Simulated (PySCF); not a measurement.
This PySCF input asks for the NMR shieldings of SMILES B(C)Br, CH₄BBr; the geometry comes from GFN2-xTB.

```python
import basis_set_exchange as bse
import numpy as np
from pyscf import gto, dft
from pyscf.prop import nmr

atoms = """
C    -0.701020   -0.168691    0.072480
B     0.770141    0.347982   -0.095174
Br    2.200473   -0.842845   -0.189583
H    -1.154183    0.246475    0.974301
H    -1.329317    0.179979   -0.748839
H    -0.794637   -1.251955    0.123734
H     1.011878    1.493960   -0.163998
"""
names = dict.fromkeys(["C", "B", "Br", "H"], "pcSseg-1")
basis = {el: gto.basis.parse(bse.get_basis(n, elements=[el], fmt="nwchem")) for el, n in names.items()}
mol = gto.M(atom=atoms, basis=basis, charge=0, verbose=0)
mf = dft.RKS(mol, xc="PBE0")
mf.grids.level = 2
mf.grids.alignment = dft.numint.BLKSIZE   # the property module wants whole blocks of grid points
mf.conv_tol = 1e-9
mf.kernel()

calc = nmr.RKS(mf)   # GIAO
C = mf.mo_coeff
Co = C[:, mf.mo_occ > 0]
resp = mf.gen_response(singlet=True, hermi=2)
def vind(x):   # induced exchange potential for any number of trial vectors
    d = np.einsum("pi,xij,qj->xpq", C, 2 * x.reshape(-1, C.shape[1], Co.shape[1]), Co, optimize=True)
    return np.einsum("xpq,pi,qj->xij", resp(d - d.transpose(0, 2, 1)), C, Co, optimize=True).ravel()
mo1, _ = nmr.rhf.solve_mo1(calc, with_cphf=vind)
sigma = calc.kernel(mo1)
for i, s in enumerate(sigma):   # ppm
    w = np.linalg.eigvalsh((s + s.T) / 2)
    print("%2d %-2s iso %8.1f  s11 %8.1f  s22 %8.1f  s33 %8.1f" % (i, mol.atom_pure_symbol(i), w.mean(), *w))
```

Problem. What does it print?

Solution. 
```
 0 C  iso    165.8  s11    140.5  s22    171.3  s33    185.6
 1 B  iso     17.4  s11    -50.7  s22     -9.0  s33    111.8
 2 Br iso   1995.5  s11   1269.0  s22   1997.4  s33   2720.1
 3 H  iso     30.3  s11     27.0  s22     27.9  s33     36.1
 4 H  iso     30.3  s11     27.0  s22     27.9  s33     36.1
 5 H  iso     30.3  s11     26.2  s22     31.0  s33     33.6
 6 H  iso     24.0  s11     21.0  s22     23.9  s33     27.1
```

These numbers come from an equivalent density-fitted implementation of the same equations, which agrees with the script to about 0.01 ppm for H and up to a few tenths of a ppm for heavy atoms, so last digits may differ.

Relativistic effects, spin–orbit coupling among them, are left out; they matter for Br and for the light atoms bonded to it.

Size and cost of the density-fitted run: 95 basis functions, 8.7 s wall time on 1 thread of an Arm Neoverse N1, shared host; peak memory 0.42 GiB.
